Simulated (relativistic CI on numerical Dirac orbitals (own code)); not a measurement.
## One change at a time: Rg⁶³⁺

Base calculation: Dirac-Coulomb-Breit CI, separate exchange-only KLI orbitals for each configuration, model QED, unscaled Slater integrals.

Configuration list (outside the closed core [Ar] 3d10): 4s2.4p6.4d10.4f2, 4s2.4p6.4d9.4f3, 4s2.4p5.4d10.4f3, 4s2.4p6.4d10.4f.5s, 4s2.4p6.4d10.4f.5p, 4s2.4p6.4d10.5s2, 4s.4p6.4d10.4f3, 4s2.4p6.4d9.4f2.5s, 4s2.4p6.4d10.5s.5p, 4s2.4p6.4d10.4f.5d, 4s2.4p6.4d9.4f2.5p, 4s2.4p6.4d10.4f.5f, 4s2.4p6.4d10.4f.5g, 4s2.4p6.4d10.5p.5d, 4s2.4p5.4d10.4f2.5s, 4s2.4p6.4d10.4f.6s, 4s2.4p6.4d10.4f.6p, 4s2.4p6.4d10.4f.6d, 4s2.4p6.4d10.4f.6g, 4s.4p6.4d10.4f.5s2, 4s2.4p6.4d10.4f.7s, 4s2.4p6.4d10.5s.5d, 4s2.4p6.4d9.5s2.5d, 4s2.4p6.4d10.5p2, 4s2.4p6.4d9.5s.5p2, 4s2.4p6.4d10.5d2, 4s2.4p6.4d9.5s.5d2. Double excitations out of closed p, d and f shells are left out; levels of such configurations are missing from the list, as are those of other unlisted configurations, and high levels can miss mixing partners.

Variants: (1) valence Slater integrals scaled by 0.9; (2) QED terms removed; (3) non-relativistic limit. Shifts of the energy above 4s2.4p6.4d10.4f2 3H_4, in eV, for the lowest level and the first level of each name with at least 55 % of one term (blank where a level changes its place among those of its configuration and J or its character, or is not in the variant):

```csv
Level,Base,Δ(1),Δ(2),Δ(3)
4s2.4p6.4d10.4f2 3H_4,0.000,0.000,0.000,0.000
4s2.4p6.4d10.4f2 3F_2,6.666,-0.569,-0.001,-3.277
4s2.4p6.4d10.4f2 3P_0,24.128,-2.184,-0.003,-8.124
4s2.4p6.4d10.4f2 3H_5,42.727,+0.088,-0.137,-42.727
4s2.4p6.4d10.4f2 3F_3,46.552,-0.238,-0.137,-43.163
4s2.4p6.4d10.4f2 1I_6,54.345,-1.017,-0.140,
4s2.4p6.4d10.4f2 3P_1,59.770,-1.473,-0.136,-43.766
4s2.4p6.4d10.4f2 3H_6,89.311,-0.291,-0.271,
4s2.4p6.4d10.4f2 3F_4,90.411,-0.269,-0.274,
4s2.4p6.4d10.4f2 1S_0,117.310,-2.952,-0.269,-79.266
4s2.4p6.4d9.4f3 5G°_2,390.786,+1.888,+0.358,-19.845
```

At this charge energies of transitions that change n are usually good to better than 1 %, and those within a shell (Δn = 0) to a few per cent.

Ionisation energy from the two ground configurations alone: base 4136.06 eV.

LS names give the leading component of a level, which can be under half, so a name can repeat, a term be missing and a line seem to break the LS rules.

Run times: 4 timed runs behind this took 1.1 to 2.2 s of wall time each, on one thread of Intel Xeon 6975P-C (Granite Rapids). The hosts were shared with other jobs.
